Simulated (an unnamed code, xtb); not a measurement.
One start relaxed at several levels (xtb for GFN2-xTB, else the unnamed code in def2-TZVP; the unnamed code runs restricted): C2H9ClSi2 (intended: SMILES C[C@@H]([SiH3])[SiH2]Cl), flat 2D drawing with 0.05 A of noise.

```xyz
14

C      1.2772    -0.0166    -0.4541
C     -0.4783    -0.0496     0.2782
Si    -0.1016    -1.3856     1.3343
Si    -0.9258     1.3985    -0.9358
Cl    -1.2968     2.8596    -2.0656
H      1.5757    -0.9139     0.0909
H      1.0253     0.6319    -1.1905
H      2.2170    -0.1430    -0.8484
H     -1.5353     0.0485     0.6677
H      1.3669    -1.5360     0.8694
H     -1.3944    -1.3485     1.9944
H      0.1906    -2.4333     2.2397
H      0.3907     1.5021    -1.5470
H     -2.3113     1.3861    -0.4334
```
Charge 0, spin multiplicity 1.

Bonds are judged by distance (1.2 times the sum of covalent radii, 1.32 for bridging hydrogen, 1.5 where pieces are held stiffly; atoms across a flat four-ring of two O, N, S or halogen bridges, and doubly bridged s-block atoms, are not joined).

```csv
level,first stationary point,lowering from it (kcal/mol),final structure,point group,Cl–Si bonds (Å),C–C bonds (Å),C–Si bonds (Å),lowest mode (cm⁻¹),"rough cost (core-s, shared machine)"
GFN2-xTB,minimum,0.0,"same bonds, stereoisomer C[C@H]([SiH3])[SiH2]Cl",C1,2.021,1.532,1.903 to 1.908,45,-
PBE0-D3(BJ),minimum,0.0,"same bonds, stereoisomer C[C@H]([SiH3])[SiH2]Cl",C1,2.064,1.535,1.861 to 1.882,44,900
```

GFN2-xTB: Another start of this set ends 0.63 kcal/mol lower at this level (same bonds; that end against this one: another conformation, C–C–Si–Cl torsions 173° against 56°; C1).
